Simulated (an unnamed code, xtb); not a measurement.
**Two isomers of C3H6SeSi**

Structure a is `C1=C[Se]C[SiH2]1`, a singlet and structure b is `C=C1C[SiH2][Se]1`, a singlet. Both are isolated molecules in the gas phase, relaxed with r2SCAN-D4/def2-SVP; the shapes shown needn't be the lowest conformers.

a (Å):

```xyz
11

C    -1.0752   -1.0884    0.8685
C    -1.7345   -0.6911   -0.2403
C    -0.4499    1.7145    0.5421
Se   -1.6510    1.0865   -0.8884
Si   -0.0846    0.2453    1.7043
H    -1.1643   -2.1319    1.1921
H    -2.3637   -1.3531   -0.8491
H    -0.9510    2.5435    1.0644
H     0.4628    2.1071    0.0688
H     1.3831   -0.0435    1.7639
H    -0.5322    0.5390    3.1024
```

b (Å):

```
atom    x (Å)    y (Å)    z (Å)
   C  -1.1839  -1.4597  -0.3410
   C  -0.8586  -0.5124   0.5442
   C  -0.7921   0.9939   0.3317
  Se  -0.3685  -0.8314   2.4022
  Si  -0.2594   1.4436   2.0972
   H  -1.2002  -2.5215  -0.0817
   H  -1.4456  -1.1779  -1.3670
   H  -0.0620   1.2674  -0.4496
   H  -1.7691   1.4098   0.0301
   H  -1.2298   2.2477   2.8972
   H   1.0970   2.0486   2.2463
```

Runs give these differences E(b) − E(a): GFN2-xTB −0.677 eV; HF/STO-3G +0.201 eV (at GFN2-xTB geometries); r2SCAN-D4/def2-SVP//GFN2-xTB −0.064 eV.

Task: Estimate which is lower in electronic energy at CCSD(T)/def2-SVP + ΔMP2/def2-TZVPP, and by roughly how much.

Result: Too close to call at this level: CCSD(T)/def2-SVP + ΔMP2/def2-TZVPP gives E(b) − E(a) = −0.025 eV.

The same difference at several levels:

```
                             level            geometry  E(b) − E(a) (eV)  departure from the last row (eV)  job, with rough time for the two
                          GFN2-xTB            GFN2-xTB              −0.677                            −0.651                      optimisation
                         HF/STO-3G            GFN2-xTB              +0.201                            +0.226               single point, 1.1 s
      r2SCAN-D4/def2-SVP//GFN2-xTB            GFN2-xTB              −0.064                            −0.039               single point, 5.2 s
                r2SCAN-D4/def2-SVP  r2SCAN-D4/def2-SVP              −0.073                            −0.048                optimisation, 58 s
                       HF/def2-SVP  r2SCAN-D4/def2-SVP              −0.118                            −0.093           part of the CCSD(T) run
                      MP2/def2-SVP  r2SCAN-D4/def2-SVP              −0.136                            −0.111           part of the CCSD(T) run
                  CCSD(T)/def2-SVP  r2SCAN-D4/def2-SVP              −0.135                            −0.110                      single point
CCSD(T)/def2-SVP + ΔMP2/def2-TZVPP  r2SCAN-D4/def2-SVP              −0.025                                               single point, 1.8 min
```

As drawn, b has 1 C–C, 1 Se–Si in place of 1 C–Se, 1 C–Si. Structure a has a 5-membered ring, b a 4-membered ring.

The largest departure from CCSD(T)/def2-SVP + ΔMP2/def2-TZVPP is that of GFN2-xTB, 0.651 eV. The last row adds to CCSD(T) the change of the MP2 difference between the two basis sets, here +0.110 eV.

With thermal terms from frequencies at re-optimised GFN2-xTB minima (ideal gas, soft modes damped towards free rotors, one conformer each, 298.15 K, 1 atm): the zero-point term adds +0.016 eV; ΔH is −0.001 and ΔG −0.016 eV.

The correlated steps freeze 17 core orbitals; the filled d shell of Se is correlated, in a basis made for valence electrons. Run with the unnamed code, xtb 6.7.1; the last row on 2 threads of Intel(R) Xeon(R) Processor @ 2.70GHz on a shared host.
